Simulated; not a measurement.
Reactions of CH6F2O2Si2, SMILES `CO[SiH](F)O[SiH2]F`.

Computed with an electronic-structure code on PBE0-D4/def2-TZVP structures; ΔE is electronic, products minus reactants. CCSD(T)/CBS adds triple-zeta CCSD(T) − MP2 to the extrapolated MP2 energy (def2 sets, frozen cores). This one scheme is used for every species. Functionals use def2-TZVPP. B3LYP here is the variant with VWN-RPA as its local correlation; programs differ in this. Triplets are unrestricted, without spin–orbit coupling. One conformer a species, not always the lowest.

| reaction | B3LYP-D4 (kcal/mol) | CCSD(T)/CBS(def2) (kcal/mol) |
| --- | --- | --- |
| `CO[SiH](F)O[SiH2]F` + `[SiH3]N[SiH3]` → `F[SiH2]N([SiH3])[SiH3]` + `CO[SiH](O)F` | 12.3 | 11.3 |
| `CO[SiH](F)O[SiH2]F` → `C[SiH](O)[Si](O)(F)F` | 10.7 | 10.3 |
| `CO[SiH](F)O[SiH2]F` → `F[SiH2]O[SiH2]F` + `C=O` | 53.2 | 54.9 |
| `CO[SiH](F)O[SiH2]F` + `BC([SiH3])[SiH2]Cl` → `BC([SiH3])[SiH2]F` + `CO[SiH](F)O[SiH2]Cl` | 1.8 | 2.1 |
| `CO[SiH](F)O[SiH2]F` → `[CH2]` (triplet) + `O[SiH](F)O[SiH2]F` | 90.7 | 90.4 |
| `CO[SiH](F)O[SiH2]F` → `CO[SiH](O)F` + `F[SiH]` | 78.0 | 79.5 |

Largest T1 diagnostic: 0.015, for `C=O`.

Wall times of runs on species here: PBE0-D4/def2-TZVP vibrational analysis (9 runs), 1.9 s to 3.6 min each. They ran on 2 to 4 threads of various AMD EPYC and Arm Neoverse processors (where recorded). Some shared hosts; development build.
